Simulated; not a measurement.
Values are calculated unless marked as measured or tabulated.
No IV, configuration [Rn] 5f13.

Level of theory: Dirac Kohn-Sham, LDA (Slater exchange, Perdew-Wang correlation), spin-unpolarised, spherical densities, finite nucleus; open shells fill j = l - 1/2 first; Fermi nuclear charge, rms radius 5.9 fm (estimated from 0.836 A^(1/3) + 0.57 fm) (a radial shooting solver on a logarithmic mesh with Libxc functionals).

Energy parts (eV):
total: -999753.35
kinetic: 1305211.11
electron-nucleus: -2654216.10
Hartree: 364610.31
exchange-correlation: -15358.68

Orbitals (lengths in bohr, moments of r in powers of bohr; <r^-3> diverges for s and p1/2; r(max) is where P^2 peaks):
orbital,occ.,eigenvalue (eV),<1/r>,<r^-3>,r(max),<r^4>
1s1/2,2,-149393.1,149.3,-,0.006643,1.111e-07
2s1/2,2,-29088.29,38.76,-,0.04117,0.00001421
2p1/2,2,-28210.94,38.89,-,0.02831,7.790e-06
2p3/2,4,-21731.77,25.71,51730,0.03865,0.00001799
3s1/2,2,-7595.063,13.90,-,0.1170,0.0005052
3p1/2,2,-7180.227,13.85,-,0.1074,0.0004176
3p3/2,4,-5647.775,10.34,13440,0.1277,0.0007655
3d3/2,4,-4992.516,10.24,2418,0.09728,0.0004710
3d5/2,6,-4702.566,9.621,1738,0.1025,0.0005553
4s1/2,2,-2064.771,5.962,-,0.2593,0.009771
4p1/2,2,-1869.368,5.864,-,0.2540,0.009645
4p3/2,4,-1449.419,4.659,3751,0.2922,0.01646
4d3/2,4,-1140.592,4.490,648.3,0.2785,0.01626
4d5/2,6,-1066.917,4.269,451.4,0.2889,0.01867
4f5/2,6,-659.5355,4.038,118.3,0.2398,0.01691
4f7/2,8,-638.8197,3.955,109.0,0.2443,0.01805
5s1/2,2,-501.3307,2.723,-,0.5247,0.1553
5p1/2,2,-419.1097,2.614,-,0.5338,0.1771
5p3/2,4,-307.7165,2.147,987.3,0.6092,0.3077
5d3/2,4,-187.3179,1.929,147.4,0.6418,0.4633
5d5/2,6,-170.9492,1.838,100.3,0.6652,0.5439
5f5/2,6,-37.9458,1.337,14.86,0.7744,2.876
5f7/2,7,-35.4745,1.296,13.22,0.7911,3.342
6s1/2,2,-93.8442,1.133,-,1.094,3.672
6p1/2,2,-68.7359,1.013,-,1.178,5.675
6p3/2,4,-50.9845,0.8163,146.0,1.395,11.66

The highest occupied level is 5f7/2 at -35.474 eV. For comparison, the ionisation energy in NIST's Atomic Spectra Database is 41.5 eV (semi-empirical). In exact Kohn-Sham theory the highest level is minus the ionisation energy, but local and semilocal functionals leave it too shallow, through self-interaction and a potential that decays too fast; potentials with the right tail come closer.

Beside tabulated values, note that spin-unpolarised runs miss the spin-polarisation part of the exchange energy of open shells.

The run behind this took 0.26 s (wall time) on one thread (processor not recorded).
